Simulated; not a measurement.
`B[SiH](C)[SiH3]` + H₂O → `B[SiH](O)[SiH3]` + CH₄ at 298.15 K and 1 bar (formal hydrolysis of the Si–C bond).

Isolated molecules relaxed with PBE0-D4/def2-TZVP; ΔE leaves out vibrations. CCSD(T)/CBS is the MP2 limit (def2-TZVPP, def2-QZVPP) plus CCSD(T) − MP2 in def2-TZVPP, frozen cores. This one scheme is used for every species. One conformer a species, not always the lowest.

| species | CCSD(T)/CBS energy (Eh) | H − E (kJ/mol) | S (J/(mol·K)) |
| --- | --- | --- | --- |
| `B[SiH](C)[SiH3]` | -646.38404 | 262.0 | 371.9 |
| H₂O | -76.37941 | 66.4 | 188.7 |
| `B[SiH](O)[SiH3]` | -682.33266 | 201.2 | 361.6 |
| CH₄ | -40.46206 | 127.4 | 186.2 |

H − E and S are ideal-gas, rigid-rotor, harmonic terms from PBE0-D4/def2-TZVP, for one conformer and one mirror image of each species. 1 Eh = 2625.50 kJ/mol, R = 8.31446 J/(mol·K).

**Question.** By hand: ΔE, ΔH, ΔS and ΔG.

**Answer.** ΔE = (-682.33266) + (-40.46206) − (-646.38404) − (-76.37941) = -0.03127 Eh = -82.1 kJ/mol. Δ(H − E) = 201.2 + 127.4 − 262.0 − 66.4 = 0.2, so ΔH = -81.9 kJ/mol. ΔS = 361.6 + 186.2 − 371.9 − 188.7 = -12.8 J/(mol·K). ΔG = -81.9 − 298.15 × (-12.8)/1000 = -78.1 kJ/mol.

**Question.** By hand: the equilibrium constant, and the temperature at which ΔG would vanish if ΔH and ΔS stayed fixed.

**Answer.** log₁₀ K = −ΔG/(RT ln 10) = 13.7. ΔG = 0 at ΔH/ΔS = 6398 K, far beyond where these terms or the molecules hold.

The number of gas molecules stays the same, so ΔS is small and ΔH decides. A doubt of 5 kJ/mol in ΔE shifts log₁₀ K by 0.9 here. Other conformers and mirror images would add mixing entropy, several J/(mol·K) or more a flexible species. These are equilibria of isolated gas molecules and say nothing of rates. Largest T1 diagnostic: 0.014 (customary marks: 0.02 for closed shells, 0.045 for open ones).

Wall times of runs on species here (3 to 13 atoms): PBE0-D4/def2-TZVPP single point (4 runs), 0.2 to 3.6 s each; PBE0-D4/def2-TZVP relaxation (4 runs), 0.8 to 35 s each; MP2/def2-QZVPP single point (2 runs), 25 to 29 s each; PBE0-D4/def2-TZVP vibrational analysis (4 runs), 0.8 s to 2.7 min each. They ran on 2 to 4 threads of Arm Neoverse V1 or Arm Neoverse V2 (where recorded). Some hosts were shared with other jobs. The program was a development build.
